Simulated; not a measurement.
Correlation energies from several functionals, in hartree. Species: Li [He] 2s1; Ac+ [Rn] 7s2; Rn3+ [Hg] 6p3; N3+ [He] 2s2; C2+ [He] 2s2. Method: non-relativistic Kohn-Sham, exchange-only B88, spin-polarised, spherical densities, point nucleus; computed with a radial shooting solver on a logarithmic mesh with Libxc functionals. Every spin shell is full or empty, so the densities are truly spherical. Functionals are evaluated on that one density, not self-consistently.

| functional | Li | Ac+ | Rn3+ | N3+ | C2+ |
|---|---|---|---|---|---|
| PW92 | -0.15059 | -9.2506 | -8.8237 | -0.29209 | -0.27389 |
| VWN5 | -0.15126 | -9.2868 | -8.8596 | -0.29338 | -0.27504 |
| PZ | -0.14996 | -9.2622 | -8.8304 | -0.29167 | -0.27364 |
| Chachiyo | -0.14743 | -9.1535 | -8.7296 | -0.28616 | -0.26805 |
| PBE | -0.050770 | -5.4609 | -5.1942 | -0.098619 | -0.095721 |
| PBEsol | -0.064183 | -6.1099 | -5.8109 | -0.12179 | -0.11789 |
| AM05 | -0.13148 | -8.7280 | -8.3289 | -0.25623 | -0.24019 |
| OP (B88) | -0.061847 | -4.6890 | -4.4628 | -0.12850 | -0.12154 |
| TPSS | -0.048994 | -5.4591 | -5.1897 | -0.10047 | -0.097504 |
| SCAN | -0.045870 | -5.5088 | -5.2219 | -0.099915 | -0.096161 |
| r2SCAN | -0.045914 | -5.5293 | -5.2407 | -0.10023 | -0.096449 |
| B95 | -0.053922 | -6.8185 | -6.4824 | -0.12489 | -0.11636 |
| Tao-Mo | -0.034404 | -5.3435 | -5.0812 | -0.077109 | -0.074297 |

Cost: 5 timed runs behind this took 0.09 to 0.35 s of wall time each (median 0.09 s), on one thread (processor not recorded).
